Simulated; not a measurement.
Os5+, configuration [Xe] 4f14 5d3.

All-electron calculation, scalar-relativistic Kohn-Sham, PBE, spin-polarised, spherical densities, finite nucleus; open shells are filled with parallel spins first (spin-orbit coupling, left out, can overturn this in heavy ions); Fermi nuclear charge, rms radius 5.4126 fm. Program: a radial shooting solver on a logarithmic mesh with Libxc functionals.

Energy parts (eV):
total: -469266.30
kinetic: 519921.78
electron-nucleus: -1158404.48
Hartree: 178365.68
exchange-correlation: -9149.28

Orbitals (lengths in bohr, moments of r in powers of bohr):
\begin{tabular}{lrrrrr}
orbital & occ. & eigenvalue (eV) & <r^2> & <1/r> & <r^4> \\ \hline
1s up & 1 & -73909.01 & 0.0004336 & 90.42 & 5.124e-07 \\
1s down & 1 & -73909.01 & 0.0004336 & 90.42 & 5.124e-07 \\
2s up & 1 & -12924.99 & 0.006643 & 21.17 & 0.00007627 \\
2s down & 1 & -12924.76 & 0.006643 & 21.17 & 0.00007627 \\
2p up & 3 & -11265.70 & 0.005532 & 19.05 & 0.00006063 \\
2p down & 3 & -11265.51 & 0.005532 & 19.05 & 0.00006063 \\
3s up & 1 & -3055.894 & 0.04299 & 7.846 & 0.002784 \\
3s down & 1 & -3055.820 & 0.04299 & 7.846 & 0.002783 \\
3p up & 3 & -2568.435 & 0.04388 & 7.212 & 0.003018 \\
3p down & 3 & -2568.350 & 0.04388 & 7.212 & 0.003018 \\
3d up & 5 & -2023.114 & 0.03636 & 6.804 & 0.002326 \\
3d down & 5 & -2022.955 & 0.03636 & 6.804 & 0.002326 \\
4s up & 1 & -694.2480 & 0.2105 & 3.345 & 0.06414 \\
4s down & 1 & -694.0352 & 0.2105 & 3.345 & 0.06414 \\
4p up & 3 & -534.2912 & 0.2399 & 3.033 & 0.08557 \\
4p down & 3 & -534.0935 & 0.2399 & 3.033 & 0.08550 \\
4d up & 5 & -335.4751 & 0.2767 & 2.707 & 0.1227 \\
4d down & 5 & -335.2404 & 0.2764 & 2.707 & 0.1222 \\
4f up & 7 & -114.5352 & 0.3788 & 2.243 & 0.3098 \\
4f down & 7 & -114.1172 & 0.3740 & 2.250 & 0.2989 \\
5s up & 1 & -153.7268 & 1.114 & 1.345 & 1.787 \\
5s down & 1 & -151.8092 & 1.101 & 1.355 & 1.749 \\
5p up & 3 & -112.2545 & 1.460 & 1.154 & 3.138 \\
5p down & 3 & -109.8300 & 1.445 & 1.163 & 3.088 \\
5d up & 3 & -63.4892 & 2.473 & 0.8699 & 9.511 \\
5d down & 0 & -60.6580 & 2.490 & 0.8709 & 9.726 \\
\end{tabular}

The highest occupied level is 5d up at -63.489 eV. The density falls to 0.001 e/bohr^3 at r = 2.98 bohr.

Cost: the run behind this took 0.36 s of wall time on one thread (processor not recorded).
